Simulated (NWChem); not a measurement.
|  | SMILES | formula | geometry optimised at |
|---|---|---|---|
| A | CC1(CC1)C | C5H10 | PBE0/def2-SVP |
| B | C[SiH](C)C | C3H10Si | PBE0/def2-SVP |
| C | FS(F)(F)F | SF4 | PBE0/def2-SVP |
| D | [SiH2](Br)Br | SiH2Br2 | PBE0/def2-SVP |

Task: Rank by dipole moment, lowest first, as NWChem gives it at B3LYP/def2-SVPD.

Result: A (0.11 D), B (0.55 D), C (0.88 D), D (1.13 D)
